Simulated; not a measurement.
Species: Ni II. Configuration: [Ar] 3d9.

Calculated with a radial shooting solver on a logarithmic mesh with Libxc functionals: Dirac Kohn-Sham, B86b exchange with PBE correlation, spin-unpolarised, spherical densities, point nucleus; open shells are shared between the two j in proportion to 2j + 1.

Energy parts (eV):
| part | energy |
|---|---|
| total | -41379.689 |
| kinetic | 42048.225 |
| electron-nucleus | -99310.792 |
| Hartree | 17615.980 |
| exchange-correlation | -1733.102 |

Orbitals (lengths in bohr, moments of r in powers of bohr; r(max) is where P^2 peaks; r(90%) holds 90 % of the orbital's charge):
orbital  occ.  eigenvalue (eV)  r(90%)   r(max)  small-component weight
1s1/2       2        -8215.395  0.0966  0.03539                1.02e-02
2s1/2       2        -984.2770   0.379   0.2046                1.91e-03
2p1/2       2        -858.9208   0.349   0.1630                1.89e-03
2p3/2       4        -841.4219   0.354   0.1656                1.86e-03
3s1/2       2        -114.3570    1.12   0.6405                4.16e-04
3p1/2       2         -76.3092    1.21   0.6436                3.70e-04
3p3/2       4         -74.1356    1.22   0.6514                3.62e-04
3d3/2     3.6         -13.1255    1.92   0.6373                2.25e-04
3d5/2     5.4         -12.9043    1.94   0.6403                2.22e-04

The highest occupied level is 3d5/2 at -12.904 eV. For comparison, the ionisation energy in NIST's Atomic Spectra Database is 18.169 eV (measured). In exact Kohn-Sham theory the highest level is minus the ionisation energy, but local and semilocal functionals leave it too shallow, through self-interaction and a potential that decays too fast; potentials with the right tail come closer. Summed over all electrons, <r^2> = 20.41 bohr^2, which gives a Langevin (diamagnetic) susceptibility term of -16.2 x 10^-6 cm^3/mol.

Beside tabulated values, note that spin-unpolarised runs miss the spin-polarisation part of the exchange energy of open shells.

Run time: the run behind this needed 0.12 s of wall time on one thread (processor not recorded).
